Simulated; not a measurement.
`[F][AlH][NH]C[SiH3]` + `O[SiH3]` → `[F][AlH][O][SiH3]` + `NC[SiH3]`  (ligand exchange at the Al–N bond)

Computed with an electronic-structure code on PBE0-D4/def2-TZVP structures; ΔE is electronic, products minus reactants. CCSD(T)/CBS is the MP2 limit (def2-TZVPP, def2-QZVPP) plus CCSD(T) − MP2 in def2-TZVPP, frozen cores. This one scheme is used for every species. Functionals use def2-TZVPP. HSE06 is defined as in plane-wave codes. Each species was taken in one conformer, which may not be the lowest.

| level | ΔE (kJ/mol) |
| --- | --- |
| r2SCANh-D4 | -68.2 |
| r2SCAN | -67.6 |
| HSE06 | -65.8 |
| HF/def2-QZVPP | -86.9 |

Task: What does CCSD(T)/CBS give? (Estimate.)

Result: Computed: -69.1 kJ/mol. The listed levels differ from it by 0.9, 1.5, 3.3, -17.8 kJ/mol.

Largest T1 diagnostic among the species: 0.012.

The D4 term adds +3.2 kJ/mol with B3LYP and +1.8 kJ/mol with PBE0; it sums over pairs of atoms, weighted by their polarisabilities, and B3LYP, whose exchange is more repulsive, gets the larger term. From PBE to PBE0 (25 % exact exchange), in def2-TZVPP and without D4, ΔE moves by −5.1 kJ/mol.

CCSD(T)/CBS has its own doubt, a few kJ/mol and more with outer-core shells, so smaller differences from it don't rank the levels.

B3LYP here is the variant with VWN-RPA as its local correlation; programs differ in this.

Wall times of runs on species here (6 to 12 atoms): PBE0-D4/def2-TZVPP single point (4 runs), 1 to 3.8 s each; PBE0-D4/def2-TZVP vibrational analysis (4 runs), 22 s to 2.3 min each. They ran on 2 to 4 threads of various AMD EPYC, Arm Neoverse and Intel Xeon processors (where recorded). Some hosts were shared, so the times are rough. The program was a development build.
